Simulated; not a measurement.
Reactions of H$_{6}$N$_{2}$O$_{2}$Si, SMILES `N[Si](N)(O)O`.

Calculated with an electronic-structure code (gas phase, PBE0-D4/def2-TZVP geometries, no zero-point term in ΔE). CCSD(T)/CBS is the MP2 limit (def2-TZVPP, def2-QZVPP) plus CCSD(T) − MP2 in def2-TZVPP, frozen cores. This one scheme is used for every species, atoms too. Open shells (•) are unrestricted, without spin–orbit coupling. Spin–orbit coupling would lower the free atoms: a little for O, Si. Elements past krypton have def2 core potentials. Bonds to Ge, Te are less sure, by a few kJ/mol each and by 10 to 20 or more in all where they break to atoms, as the def2 sets lack core-valence functions. Scalar relativity is left out up to krypton. Each species was taken in one conformer, which may not be the lowest.

```tsv
reaction	CCSD(T)/CBS(def2) (kJ/mol)
`N[Si](N)(O)O` → 6 H• + 2 N• + 2 O• + Si•	?
`N[Si](N)(O)O` + NH₃ → `N[Si](N)(N)O` + H₂O	46
`N[Si](N)(O)O` + H–F → `N[Si](N)(O)F` + H₂O	-50
`N[Si](N)(O)O` + `[NH2][GeH3]` → `[NH2][GeH2][Si](N)(O)O` + NH₃	67
`N[Si](N)(O)O` + `CS[SiH](F)[SiH3]` → `N[Si](O)(O)F` + `CS[SiH](N)[SiH3]`	-13
`N[Si](N)(O)O` + H₂O → `N[Si](O)(O)O` + NH₃	?
`N[Si](N)(O)O` + CH₃OH → `CO[Si](N)(O)O` + NH₃	?
`N[Si](N)(O)O` + H₂Te → `N[Si](O)(O)[TeH]` + NH₃	4
`N[Si](N)(O)O` → `N[Si]N` + `OO`	702
```

Q: Fill in the missing values. (Estimate.)

A: the program gave: `N[Si](N)(O)O` → 6 H• + 2 N• + 2 O• + Si•: +4239.0 kJ/mol; `N[Si](N)(O)O` + H₂O → `N[Si](O)(O)O` + NH₃: -46.9 kJ/mol; `N[Si](N)(O)O` + CH₃OH → `CO[Si](N)(O)O` + NH₃: -50.0 kJ/mol.

Largest T1 diagnostic: 0.013, for `N[Si]N`.

Wall times of runs on species here (2 to 14 atoms): PBE0-D4/def2-TZVPP single point (18 runs), 0.15 to 8 s each on 2 to 4 threads, plus one NVIDIA H100 GPU for 3 of the runs; PBE0-D4/def2-TZVP vibrational analysis (14 runs), 0.8 s to 3.4 min each on 2 to 4 threads. They ran on various AMD EPYC, Arm Neoverse and Intel Xeon processors (where recorded). Some hosts and some GPUs were shared with other jobs. The program was a development build.
